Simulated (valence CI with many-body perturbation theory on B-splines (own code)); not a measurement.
# Cm63+ in brief

Calculated by valence CI with perturbative core correlation (CI+MBPT): five valence electrons over a frozen Dirac-Fock core [Ar] 3d10, a basis of 9 s, 9 p, 8 d, 6 f, 3 g, 1 h functions for each j, with the one-electron correlation potential Σ1, the two-electron term Σ2, the three-electron term Σ3, Breit, model QED; selected CI, second order for the rest, scaled by the run's own slope (own B-spline code, finite nucleus).

The last digits are not significant, and no measured levels were compared; by estimate large intervals hold to a few tenths of a per cent, small ones and those within an open d or f shell to about a per cent. Among the levels kept, up to 630 cm⁻¹ of a level comes from second order outside the variational space, and about a tenth of that is noise between levels of different J, which matters for small intervals.

Levels are named by their leading jj configuration (3d3/2^4 stands for four electrons in 3d with j = 3/2), which in mixed levels can hold well under half, so a name can repeat and another be missing.

Rates and lifetimes use the calculated energies. Strong lines usually hold to 10 to 20 %, long lifetimes can be off by a factor of two.

What is the ground level?

(4s^2 4p1/2^2 4p3/2) J=3/2, composition 49 % 4s2.4p3 2P° + 27 % 4s2.4p3 2D° + 24 % 4s2.4p3 4S°, g = 1.335.

What is the ionisation energy?

4319.5 eV; NIST lists 4317 ± 19 eV (theoretical).

How well does LS coupling describe the low levels?

Among the lowest 20 levels the leading LS term, summed over configurations, holds 55 % on average. For single configurations the figures are 54 % in LS and 98 % in jj coupling. Terms mix most in the J = 5/2 level at 324.93 eV, where the leading one holds 35 %.

What are the static dipole polarisabilities of the lowest levels?

(4s^2 4p1/2^2 4p3/2) J=3/2 0.00786 (tensor 0.00039) bohr³, of which the core gives 0.000567.

Among levels below 815.35 eV, which E1 lines absorb most strongly from the ground level?

to (4s^2 4p1/2 4p3/2 4d3/2) J=5/2 at 1.921 nm, f = 0.828; to (4s^2 4p1/2 4p3/2 4d3/2) J=3/2 at 1.911 nm, f = 0.778; to (4s 4p1/2^2 4p3/2^2) J=3/2 at 2.182 nm, f = 0.330.

Where does the other parity begin?

At (4s^2 4p1/2^2 4d3/2) J=3/2, 235.35 eV.

Name the longest-lived excited levels whose lifetime is computed, and their main decay.

(4s^2 4p1/2 4p3/2 4d5/2) J=9/2 at 703.00 eV lives 19.1 ns, mostly by E2 to (4s^2 4p1/2^2 4d5/2) J=5/2; (4s^2 4p1/2 4p3/2^2) J=5/2 at 389.65 eV lives 5.29 ns, mostly by M1 to (4s^2 4p1/2^2 4p3/2) J=3/2; (4s^2 4p1/2 4p3/2^2) J=1/2 at 399.74 eV lives 3.07 ns, mostly by M1 to (4s^2 4p1/2^2 4p3/2) J=3/2.

Run time: the run behind this took 78 s on one thread of Arm Neoverse V1. The host was shared with other jobs, which can slow a run.
